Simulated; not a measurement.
A geometry optimisation was started from the structure below. Al2(mu-H)2(OH)4 (drawn with each bridging H joined to only one Al: bonds 1 Al–Al, 2 Al–H, 4 Al–O, 4 H–O), torsions set: O4-Al1-Al2-O9 = -60 deg.

```xyz
12

Al     1.2680    -0.0820    -0.0552
Al    -1.2728     0.1042     0.0054
H     -0.0869     0.8429     0.8931
O      2.0278     0.0136     1.3905
H      2.4061     0.0940     2.2526
O      1.9359     0.0189    -1.5460
H      2.2110     0.0243    -2.4482
H      0.0739    -1.2251    -0.0268
O     -2.0633    -1.0285     0.8816
H     -2.4007    -1.7134     1.4375
O     -1.9129     1.1526    -1.0760
H     -2.1862     1.7986    -1.7085
```
Charge 0, spin multiplicity 1.

Method: PBE0/def2-TZVP, restricted.

After 29 energy evaluations the energy has fallen by 1.51 eV and the molecule keeps its two hydride bridges, which become nearly symmetric as their long sides shorten: Al1–H3 (1.89 → 1.73 Å), Al2–H8 (1.89 → 1.73 Å). The end point (Ci): minimum.

Final geometry:
```xyz
12

Al     1.2760     0.0038     0.1323
Al    -1.2759    -0.0040    -0.1326
H     -0.0433     1.0637     0.4901
O      1.8118    -0.6008     1.6169
H      2.7157    -0.8475     1.7994
O      2.3217     0.5518    -1.0750
H      2.0544     0.8505    -1.9415
H      0.0433    -1.0639    -0.4903
O     -2.3213    -0.5521     1.0750
H     -2.0540    -0.8482     1.9424
O     -1.8122     0.6000    -1.6173
H     -2.7162     0.8468    -1.7995
```

Another start of this set ends 0.72 eV lower at this level (bonds 1 Al–Al, 3 Al–H, 5 Al–O, 4 H–O; C1). Bonds are judged by distance (1.2 times the sum of covalent radii, 1.32 for bridging hydrogen, 1.5 where pieces are held stiffly; atoms across a flat four-ring of two O, N, S or halogen bridges, and doubly bridged s-block atoms, are not joined).
